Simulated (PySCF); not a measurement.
PySCF input file for CH3ClMg, SMILES [CH3][Mg][Cl], CAM-B3LYP/def2-TZVPD. Geometry: PBE-D3(BJ)/def2-TZVP.

```python
import numpy as np
from pyscf import gto, scf, dft, lo
from pyscf.data import radii
from pyscf.prop.polarizability import rks as pol

mol = gto.M(
    atom='''
    Mg    0.00000000   -0.00000000    0.46346464
    Cl   -0.00000000    0.00000000   -1.74356852
    C    -0.00000000    0.00000000    2.54274557
    H     0.88832991    0.51287751    2.94087193
    H    -0.00000000   -1.02575502    2.94087192
    H    -0.88832991    0.51287751    2.94087192
    ''',
    basis='def2-TZVPD',
    charge=0,
    spin=0,
    symmetry=True,
    max_memory=1600,
    verbose=4,
)
mf = dft.RKS(mol, xc='cam-b3lyp').density_fit(auxbasis='def2-universal-jkfit')
mf.grids.level = 3
mf.conv_tol = 1e-10
mf.max_cycle = 100
mf.kernel()
mf.analyze()

# [left out here: the lines that compute and print the populations, bond orders and multipoles]
```

Output:

```
[...]
MO #39 (A" #11), energy= 0.210579137616149 occ= 0
MO #40 (A' #29), energy= 0.215125377862802 occ= 0
MO #41 (A' #30), energy= 0.279719024575616 occ= 0
MO #42 (A' #31), energy= 0.279970381899555 occ= 0
MO #43 (A" #12), energy= 0.27997056121939 occ= 0
MO #44 (A' #32), energy= 0.284078192014127 occ= 0
MO #45 (A" #13), energy= 0.292894098039259 occ= 0
MO #46 (A' #33), energy= 0.292894268440948 occ= 0
MO #47 (A" #14), energy= 0.318769080027952 occ= 0
MO #48 (A" #15), energy= 0.318916990005831 occ= 0
MO #49 (A' #34), energy= 0.318917061211491 occ= 0
MO #50 (A' #35), energy= 0.328048004846049 occ= 0
MO #51 (A" #16), energy= 0.350055569062327 occ= 0
MO #52 (A' #36), energy= 0.350056135264003 occ= 0
MO #53 (A' #37), energy= 0.35115841269495 occ= 0
MO #54 (A' #38), energy= 0.35903287176331 occ= 0
MO #55 (A" #17), energy= 0.378928431351532 occ= 0
MO #56 (A' #39), energy= 0.378928610141722 occ= 0
MO #57 (A' #40), energy= 0.412033701826456 occ= 0
MO #58 (A" #18), energy= 0.414265896250617 occ= 0
MO #59 (A' #41), energy= 0.414266615711061 occ= 0
MO #60 (A' #42), energy= 0.502227840001435 occ= 0
MO #61 (A" #19), energy= 0.502227900454118 occ= 0
MO #62 (A' #43), energy= 0.532639796053914 occ= 0
MO #63 (A' #44), energy= 0.541904031413911 occ= 0
MO #64 (A" #20), energy= 0.541904364100374 occ= 0
MO #65 (A' #45), energy= 0.584251435601875 occ= 0
MO #66 (A' #46), energy= 0.637182586718893 occ= 0
MO #67 (A" #21), energy= 0.637917444515866 occ= 0
MO #68 (A' #47), energy= 0.637917483787415 occ= 0
MO #69 (A' #48), energy= 0.672322689124371 occ= 0
MO #70 (A" #22), energy= 0.672322968560151 occ= 0
MO #71 (A" #23), energy= 0.705438459370688 occ= 0
MO #72 (A' #49), energy= 0.705438535559406 occ= 0
MO #73 (A' #50), energy= 0.744516667047676 occ= 0
MO #74 (A" #24), energy= 0.752616591646243 occ= 0
MO #75 (A' #51), energy= 0.752616955801279 occ= 0
MO #76 (A' #52), energy= 0.770614949947066 occ= 0
MO #77 (A" #25), energy= 0.770614984056666 occ= 0
MO #78 (A' #53), energy= 0.779378651099356 occ= 0
MO #79 (A' #54), energy= 0.84050612195667 occ= 0
MO #80 (A" #26), energy= 0.840506411076149 occ= 0
MO #81 (A' #55), energy= 0.860269401368577 occ= 0
MO #82 (A' #56), energy= 0.968309946224224 occ= 0
MO #83 (A' #57), energy= 0.996745012206855 occ= 0
MO #84 (A" #27), energy= 0.996745607663305 occ= 0
MO #85 (A' #58), energy= 1.1669541242364 occ= 0
MO #86 (A" #28), energy= 1.16695423482631 occ= 0
MO #87 (A' #59), energy= 1.20720257605948 occ= 0
MO #88 (A' #60), energy= 1.30646558917156 occ= 0
MO #89 (A" #29), energy= 1.68999223781337 occ= 0
MO #90 (A" #30), energy= 1.78743262081844 occ= 0
MO #91 (A' #61), energy= 1.78743290119477 occ= 0
MO #92 (A' #62), energy= 1.83585758774674 occ= 0
MO #93 (A' #63), energy= 1.84295556342787 occ= 0
MO #94 (A' #64), energy= 1.92347266168793 occ= 0
MO #95 (A" #31), energy= 1.92347340529205 occ= 0
MO #96 (A' #65), energy= 1.96979977134876 occ= 0
MO #97 (A" #32), energy= 1.96980000221217 occ= 0
MO #98 (A" #33), energy= 2.00567318172176 occ= 0
MO #99 (A' #66), energy= 2.00567805586365 occ= 0
MO #100 (A' #67), energy= 2.06934597779624 occ= 0
MO #101 (A" #34), energy= 2.0693460464885 occ= 0
MO #102 (A' #68), energy= 2.10658910920571 occ= 0
MO #103 (A' #69), energy= 2.18990543512694 occ= 0
MO #104 (A" #35), energy= 2.18990578139992 occ= 0
MO #105 (A" #36), energy= 2.191884459508 occ= 0
MO #106 (A' #70), energy= 2.19188555508022 occ= 0
MO #107 (A' #71), energy= 2.21387287906417 occ= 0
MO #108 (A' #72), energy= 2.24738147241777 occ= 0
MO #109 (A" #37), energy= 2.25740889728491 occ= 0
MO #110 (A' #73), energy= 2.25740912533153 occ= 0
MO #111 (A" #38), energy= 2.32246227853443 occ= 0
MO #112 (A' #74), energy= 2.32246245709514 occ= 0
MO #113 (A' #75), energy= 2.39004657745027 occ= 0
MO #114 (A" #39), energy= 2.50563885677243 occ= 0
MO #115 (A' #76), energy= 2.50563887644751 occ= 0
MO #116 (A' #77), energy= 2.5379536438863 occ= 0
MO #117 (A' #78), energy= 2.56488406727861 occ= 0
MO #118 (A" #40), energy= 2.56488568435021 occ= 0
MO #119 (A' #79), energy= 2.75447747525546 occ= 0
MO #120 (A" #41), energy= 2.76019697391591 occ= 0
MO #121 (A' #80), energy= 2.7601970671047 occ= 0
MO #122 (A' #81), energy= 2.9990204925764 occ= 0
MO #123 (A' #82), energy= 3.22860488118388 occ= 0
MO #124 (A' #83), energy= 3.26964790068429 occ= 0
MO #125 (A" #42), energy= 3.26964855994346 occ= 0
MO #126 (A' #84), energy= 3.28456559536602 occ= 0
MO #127 (A" #43), energy= 3.28456610125694 occ= 0
MO #128 (A" #44), energy= 3.40956399510931 occ= 0
MO #129 (A' #85), energy= 3.64687770080627 occ= 0
MO #130 (A" #45), energy= 3.66799215907095 occ= 0
MO #131 (A' #86), energy= 3.66799276915314 occ= 0
MO #132 (A' #87), energy= 4.39369096796487 occ= 0
MO #133 (A" #46), energy= 4.39369183249089 occ= 0
MO #134 (A' #88), energy= 4.5440278248803 occ= 0
MO #135 (A' #89), energy= 5.19949626580125 occ= 0
MO #136 (A" #47), energy= 6.50094117241797 occ= 0
MO #137 (A' #90), energy= 6.50094148861459 occ= 0
MO #138 (A' #91), energy= 6.56554546720296 occ= 0
MO #139 (A" #48), energy= 6.56554547786629 occ= 0
MO #140 (A' #92), energy= 6.85399638371605 occ= 0
MO #141 (A" #49), energy= 10.9334225435656 occ= 0
MO #142 (A' #93), energy= 10.9334225492432 occ= 0
MO #143 (A' #94), energy= 11.0770070710458 occ= 0
MO #144 (A' #95), energy= 22.2774270022326 occ= 0
MO #145 (A' #96), energy= 25.1346530658307 occ= 0
 ** Mulliken pop on meta-lowdin orthogonal AOs  **
 ** Mulliken pop  **
pop of  0 Mg 1s           1.99998
pop of  0 Mg 2s           1.99965
pop of  0 Mg 3s           0.57568
pop of  0 Mg 4s           0.00627
pop of  0 Mg 5s           0.00017
pop of  0 Mg 2px          1.99974
pop of  0 Mg 2py          1.99974
pop of  0 Mg 2pz          1.99987
pop of  0 Mg 3px          0.00719
pop of  0 Mg 3py          0.00719
pop of  0 Mg 3pz          0.01626
pop of  0 Mg 4px          0.00059
pop of  0 Mg 4py          0.00059
pop of  0 Mg 4pz          0.00686
pop of  0 Mg 5px          0.00116
pop of  0 Mg 5py          0.00116
pop of  0 Mg 5pz          0.00414
pop of  0 Mg 6px          0.00015
pop of  0 Mg 6py          0.00015
pop of  0 Mg 6pz          0.00259
pop of  0 Mg 3dxy         0.00000
pop of  0 Mg 3dyz         0.00051
pop of  0 Mg 3dz^2        0.00071
pop of  0 Mg 3dxz         0.00051
pop of  0 Mg 3dx2-y2      0.00000
pop of  0 Mg 4dxy         0.00002
pop of  0 Mg 4dyz         0.00359
pop of  0 Mg 4dz^2        0.00293
pop of  0 Mg 4dxz         0.00359
pop of  0 Mg 4dx2-y2      0.00002
pop of  0 Mg 5dxy         0.00000
pop of  0 Mg 5dyz         0.00044
pop of  0 Mg 5dz^2        0.00037
pop of  0 Mg 5dxz         0.00044
pop of  0 Mg 5dx2-y2      0.00000
pop of  1 Cl 1s           1.99999
pop of  1 Cl 2s           1.99969
pop of  1 Cl 3s           1.94892
pop of  1 Cl 4s           0.00674
pop of  1 Cl 5s           0.00094
pop of  1 Cl 6s           0.00042
pop of  1 Cl 2px          1.99991
pop of  1 Cl 2py          1.99991
pop of  1 Cl 2pz          1.99990
pop of  1 Cl 3px          1.97528
pop of  1 Cl 3py          1.97528
pop of  1 Cl 3pz          1.84759
pop of  1 Cl 4px          0.00409
pop of  1 Cl 4py          0.00409
pop of  1 Cl 4pz          0.00202
pop of  1 Cl 5px          0.00015
pop of  1 Cl 5py          0.00015
pop of  1 Cl 5pz          0.00131
pop of  1 Cl 6px          0.00021
pop of  1 Cl 6py          0.00021
pop of  1 Cl 6pz          0.00126
pop of  1 Cl 7px          0.00001
pop of  1 Cl 7py          0.00001
pop of  1 Cl 7pz          0.00031
pop of  1 Cl 3dxy         0.00000
pop of  1 Cl 3dyz         0.00423
pop of  1 Cl 3dz^2        0.00811
pop of  1 Cl 3dxz         0.00423
pop of  1 Cl 3dx2-y2      0.00000
pop of  1 Cl 4dxy         0.00000
pop of  1 Cl 4dyz         0.00193
pop of  1 Cl 4dz^2        0.00099
pop of  1 Cl 4dxz         0.00193
pop of  1 Cl 4dx2-y2      0.00000
pop of  1 Cl 5dxy         0.00000
pop of  1 Cl 5dyz         0.00065
pop of  1 Cl 5dz^2        0.00064
pop of  1 Cl 5dxz         0.00065
pop of  1 Cl 5dx2-y2      0.00000
pop of  1 Cl 4f-3         0.00000
pop of  1 Cl 4f-2         0.00000
pop of  1 Cl 4f-1         0.00018
pop of  1 Cl 4f+0         0.00042
pop of  1 Cl 4f+1         0.00018
pop of  1 Cl 4f+2         0.00000
pop of  1 Cl 4f+3         0.00000
pop of  2 C 1s            1.99988
pop of  2 C 2s            1.14971
pop of  2 C 3s            0.00373
pop of  2 C 4s            0.00153
pop of  2 C 5s            0.00137
pop of  2 C 6s            0.00074
pop of  2 C 2px           1.13166
pop of  2 C 2py           1.13166
pop of  2 C 2pz           1.44267
pop of  2 C 3px           0.00024
pop of  2 C 3py           0.00024
pop of  2 C 3pz           0.01201
pop of  2 C 4px           0.00036
pop of  2 C 4py           0.00036
pop of  2 C 4pz           0.00008
pop of  2 C 3dxy          0.00087
pop of  2 C 3dyz          0.00016
pop of  2 C 3dz^2         0.00155
pop of  2 C 3dxz          0.00016
pop of  2 C 3dx2-y2       0.00087
pop of  2 C 4dxy          0.00013
pop of  2 C 4dyz          0.00091
pop of  2 C 4dz^2         0.00029
pop of  2 C 4dxz          0.00091
pop of  2 C 4dx2-y2       0.00013
pop of  2 C 5dxy          0.00000
pop of  2 C 5dyz          0.00073
pop of  2 C 5dz^2         0.00086
pop of  2 C 5dxz          0.00073
pop of  2 C 5dx2-y2       0.00000
pop of  2 C 4f-3          0.00084
pop of  2 C 4f-2          0.00000
pop of  2 C 4f-1          0.00000
pop of  2 C 4f+0          0.00061
pop of  2 C 4f+1          0.00000
pop of  2 C 4f+2          0.00000
pop of  2 C 4f+3          0.00000
pop of  3 H 1s            0.88482
pop of  3 H 2s            0.00236
pop of  3 H 3s            0.00188
pop of  3 H 2px           0.00033
pop of  3 H 2py           0.00011
pop of  3 H 2pz           0.00166
pop of  3 H 3px           0.00014
pop of  3 H 3py           0.00010
pop of  3 H 3pz           0.00164
pop of  4 H 1s            0.88482
pop of  4 H 2s            0.00236
pop of  4 H 3s            0.00188
pop of  4 H 2px           0.00001
pop of  4 H 2py           0.00043
pop of  4 H 2pz           0.00166
pop of  4 H 3px           0.00009
pop of  4 H 3py           0.00015
pop of  4 H 3pz           0.00164
pop of  5 H 1s            0.88482
pop of  5 H 2s            0.00236
pop of  5 H 3s            0.00188
pop of  5 H 2px           0.00033
pop of  5 H 2py           0.00011
pop of  5 H 2pz           0.00166
pop of  5 H 3px           0.00014
pop of  5 H 3py           0.00010
pop of  5 H 3pz           0.00164
 [note: PySCF takes these on meta-Lowdin orbitals]
 ** Mulliken atomic charges  **
charge of    0Mg =      1.35772
charge of    1Cl =     -0.79256
charge of    2C =     -0.88605
charge of    3H =      0.10696
charge of    4H =      0.10696
charge of    5H =      0.10696
Dipole moment(X, Y, Z, Debye):  0.00001, -0.00000,  2.24650
Mulliken charges [ 0.6969 -0.4565 -0.9774  0.2457  0.2457  0.2457] spin [0. 0. 0. 0. 0. 0.]
lowdin charges [ 0.6135 -0.1834 -0.3024 -0.0426 -0.0426 -0.0426] spin [0. 0. 0. 0. 0. 0.]
meta_lowdin charges [ 1.3577 -0.7926 -0.886   0.107   0.107   0.107 ] spin [0. 0. 0. 0. 0. 0.]
IAO charges [ 1.448  -0.8247 -1.0299  0.1355  0.1355  0.1355] spin [0. 0. 0. 0. 0. 0.]
bond order Mg1-Cl2: Mayer 0.743, Wiberg (Lowdin) 1.558
bond order Mg1-C3: Mayer 0.773, Wiberg (Lowdin) 0.747
bond order Cl2-C3: Mayer -0.012, Wiberg (Lowdin) 0.106
bond order Mg1-H4: Mayer 0.037, Wiberg (Lowdin) 0.120
bond order C3-H4: Mayer 0.998, Wiberg (Lowdin) 1.068
bond order Mg1-H5: Mayer 0.037, Wiberg (Lowdin) 0.120
bond order C3-H5: Mayer 0.998, Wiberg (Lowdin) 1.068
bond order H4-H5: Mayer 0.030, Wiberg (Lowdin) 0.153
bond order Mg1-H6: Mayer 0.037, Wiberg (Lowdin) 0.120
bond order C3-H6: Mayer 0.998, Wiberg (Lowdin) 1.068
bond order H4-H6: Mayer 0.030, Wiberg (Lowdin) 0.153
bond order H5-H6: Mayer 0.030, Wiberg (Lowdin) 0.153
dipole / D [ 0.     -0.      2.2465] traceless quadrupole (Buckingham) / D A [[  6.3879  -0.       0.    ]
 [ -0.       6.3879  -0.    ]
 [  0.      -0.     -12.7757]]
ESP charges [ 0.8297 -0.485  -0.7206  0.1253  0.1252  0.1253]
Isotropic polarizability 53.5170219066
Polarizability anisotropy 23.5745330534
```

The calculation finished and met its thresholds.
